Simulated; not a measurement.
Consider the substitution at a C–Si bond: `F[CH]([SiH3])[GeH3]` + NH₃ → `N[CH](F)[GeH3]` + SiH₄.

Gas-phase electronic energies from the program, PBE0-D4/def2-TZVP geometries. CCSD(T)/CBS adds triple-zeta CCSD(T) − MP2 to the extrapolated MP2 energy (def2 sets, frozen cores). This one scheme is used for every species. DFT in def2-TZVPP. For Ge outer-core shells are correlated without core-valence functions, which leaves a few kJ/mol of doubt a bond. Scalar relativity is left out up to krypton. One conformer a species, not always the lowest.

```
             level  ΔE (kJ/mol)
           PBE0-D4         14.3
           ωB97M-V         14.9
              PBE0         11.8
   CCSD/def2-TZVPP         15.1
    MP2/def2-QZVPP         20.8
SCS-MP2/def2-QZVPP         18.3
      HF/CBS(def2)          7.6
    CCSD/CBS(def2)         20.4
```

(1) What does CCSD(T)/CBS give? (Best estimate.)

Largest T1 diagnostic among the species: 0.012.

Results:

(1) The calculation gave: +20.9 kJ/mol. The listed levels differ from it by -6.6, -6.0, -9.1, -5.8, -0.1, -2.6, -13.3, -0.5 kJ/mol.

The D4 term adds +4.3 kJ/mol with B3LYP and +2.5 kJ/mol with PBE0; it sums over pairs of atoms, weighted by their polarisabilities, and B3LYP, whose exchange is more repulsive, gets the larger term. In def2-TZVPP, CCSD(T) changes the Hartree–Fock value by +9.1 kJ/mol (the triples alone add +0.5 kJ/mol) and MP2 changes it by +11.0 kJ/mol.

B3LYP here is the variant with VWN-RPA as its local correlation; programs differ in this.

CCSD(T)/CBS has its own doubt, a few kJ/mol and more with outer-core shells, so smaller differences from it don't rank the levels.

Wall-clock times of runs on species here (4 to 11 atoms): PBE0-D4/def2-TZVPP single point (4 runs), 0.45 to 3.6 s each on 2 to 4 threads; wB97M-V/def2-TZVPP single point (4 runs), 1.9 to 14 s each on 2 to 4 threads; CCSD(T)/def2-QZVPP single point (2 runs), 10 to 12 s each on 2 threads; MP2/def2-QZVPP single point (2 runs), 12 to 27 s each on 4 threads. They ran on various AMD EPYC, Arm Neoverse and Intel Xeon processors (where recorded). Some hosts were shared, so the times are rough. The program was a development build.
